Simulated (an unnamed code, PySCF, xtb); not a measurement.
Stepwise substitution at one centre (Ge OCH3-SH). Gas-phase values, no solvent. One relaxed conformer stands for each flexible species; it need not be the lowest. Strings in code marks are SMILES.

Quantity: redistribution energy (mixed species minus the weighted end members), in kcal/mol.

Level 1: frozen-core CCSD(T)/cc-pVDZ // PBE0-D4/def2-SVP (unnamed code)
Level 2: PBE-D3(BJ)/def2-TZVP // PBE0-D4/def2-SVP (PySCF)
Level 3: HF/STO-3G // PBE0-D4/def2-SVP (PySCF)
Level 4: GFN2-xTB (xtb)

```tsv
species	level 1	level 2	level 3	level 4
2 of 4 OCH3 replaced by SH: `C[O][Ge]([SH])([SH])[O]C`	-0.38	-0.93	(withheld)	-3.61
3 of 4 OCH3 replaced by SH: `[SH][Ge]([O]C)([SH])[SH]`	0.32	-0.21	(withheld)	-2.86
1 of 4 OCH3 replaced by SH: `[O](C)[Ge]([O]C)([O]C)[SH]`	-0.10	-0.46	0.75	(withheld)
```

**Question.** Fill in the missing entries.

**Answer.** 
- 2 of 4 OCH3 replaced by SH: `C[O][Ge]([SH])([SH])[O]C`, level 3: 0.73
- 3 of 4 OCH3 replaced by SH: `[SH][Ge]([O]C)([SH])[SH]`, level 3: 1.78
- 1 of 4 OCH3 replaced by SH: `[O](C)[Ge]([O]C)([O]C)[SH]`, level 4: -2.48
